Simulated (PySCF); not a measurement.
Deuteron quadrupole couplings in `CCC/C(F)=C(/C)F`

Species: C6H10F2.
Cartesian coordinates in Å at the GFN2-xTB level; atoms count from 1:
```
atom  x, y, z in Å
C1    -1.9643    0.9440   -0.0900
C2    -1.8556   -0.5323   -0.4486
C3    -0.6742   -1.2102    0.2594
C4     0.6335   -0.6489   -0.1886
F5     0.9494   -0.9309   -1.4784
C6     1.4938    0.0838    0.5098
C7     2.7950    0.6511    0.0638
F8     1.1813    0.3672    1.7995
H9    -1.0819    1.4866   -0.4221
H10   -2.0563    1.0688    0.9867
H11   -2.8366    1.3865   -0.5651
H12   -2.7729   -1.0481   -0.1591
H13   -1.7347   -0.6411   -1.5283
H14   -0.6859   -2.2789    0.0295
H15   -0.7591   -1.0795    1.3383
H16    3.5996    0.2725    0.6935
H17    2.7770    1.7366    0.1578
H18    2.9831    0.3790   -0.9698
```

Level: PBE0/pcSseg-1 (PySCF, non-relativistic); Q(2H) = 0.00286 b; rigid geometry, the same for H and D, with no vibrational averaging.

Task: Rank these positions by the coupling χzz of a deuteron there, largest first.
A. H14 (methylene hydrogen)
B. H17 (methyl hydrogen)
C. H11 (methyl hydrogen)

Result: C (213 kHz), B (208 kHz), A (202 kHz).

Task: Give the electric field gradient Vzz (the principal value of largest size), its asymmetry and the 2H coupling at each hydrogen.

Result: 
| atom | bonded to | bond length (Å) | Vzz (au) | η | χzz (kHz) |
| --- | --- | --- | --- | --- | --- |
| H9 | C1 | 1.088 | 0.3135 | 0.02 | 211 |
| H10 | C1 | 1.088 | 0.3144 | 0.03 | 211 |
| H11 | C1 | 1.087 | 0.3170 | 0.02 | 213 |
| H12 | C2 | 1.092 | 0.3053 | 0.02 | 205 |
| H13 | C2 | 1.092 | 0.3019 | 0.02 | 203 |
| H14 | C3 | 1.093 | 0.3012 | 0.03 | 202 |
| H15 | C3 | 1.090 | 0.3025 | 0.03 | 203 |
| H16 | C7 | 1.090 | 0.3094 | 0.03 | 208 |
| H17 | C7 | 1.090 | 0.3092 | 0.03 | 208 |
| H18 | C7 | 1.085 | 0.3139 | 0.03 | 211 |

Isolated species at its GFN2-xTB geometry (one conformer only). GFN2-xTB bond lengths can be off by several hundredths of an ångström, more for odd bonds, and the gradients follow them. These gradients aren't converged with respect to the basis.

The PBE0/pcSseg-1 NMR shielding run behind this (18 atoms in its input) needed 30 s (wall time) on one thread of Arm Neoverse V1, with a peak memory of 0.91 GiB. The host was shared with other jobs, which can slow a run.
